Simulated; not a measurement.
All-electron atom: Nd11+ in [Kr] 4d10 4f1 5s2.

All-electron calculation, scalar-relativistic Kohn-Sham, LDA (Slater exchange, Perdew-Wang correlation), spin-polarised, spherical densities, finite nucleus; open shells are filled with parallel spins first (spin-orbit coupling, left out, can overturn this in heavy ions); Fermi nuclear charge, rms radius 4.9123 fm. Program: a radial shooting solver on a logarithmic mesh with Libxc functionals.

Energy parts (Ry):
total: -19168.3272
kinetic: 20398.9708
electron-nucleus: -45868.5050
Hartree: 6718.0439
exchange-correlation: -416.8369

Orbitals (lengths in bohr, moments of r in powers of bohr):
orbital	occ.	eigenvalue (Ry)	<r^2>	<r>
1s down	1	-3200.779	0.0007611	0.02365
1s up	1	-3200.779	0.0007611	0.02365
2s up	1	-529.7359	0.01205	0.1011
2s down	1	-529.7350	0.01205	0.1011
2p up	3	-475.3290	0.009631	0.08883
2p down	3	-475.3284	0.009631	0.08883
3s up	1	-126.1302	0.08120	0.2666
3s down	1	-126.0969	0.08117	0.2666
3p up	3	-108.9624	0.08116	0.2647
3p down	3	-108.9295	0.08112	0.2646
3d up	5	-85.06404	0.06881	0.2418
3d down	5	-85.03812	0.06877	0.2417
4s up	1	-36.04509	0.4063	0.6004
4s down	1	-35.96838	0.4063	0.6004
4p up	3	-30.33197	0.4532	0.6320
4p down	3	-30.25619	0.4533	0.6321
4d up	5	-22.17168	0.5326	0.6799
4d down	5	-22.09743	0.5330	0.6802
5s up	1	-14.46150	1.734	1.249
5s down	1	-14.41656	1.740	1.251
4f up	1	-13.23845	0.7056	0.7713
4f down	0	-13.16605	0.7085	0.7727

The highest occupied level is 4f up at -180.12 eV. Summed over all electrons, <r^2> = 14.46 bohr^2, which gives a Langevin (diamagnetic) susceptibility term of -11.5 x 10^-6 cm^3/mol. The electron density at the nucleus is 4.707e+05 e/bohr^3 (large components only). The spin density at the nucleus is -0.415 e/bohr^3 (1s 0.014, 2s -0.180, 3s -2.175, 4s 0.337, 5s 1.589). Spin moment in Bohr magnetons: 1. For comparison, the ionisation energy in NIST's Atomic Spectra Database is 195 eV (theoretical). In exact Kohn-Sham theory the highest level is minus the ionisation energy, but local and semilocal functionals leave it too shallow, through self-interaction and a potential that decays too fast; potentials with the right tail come closer.

Timing: the calculation behind this took 0.19 s of wall time on one thread (processor not recorded).
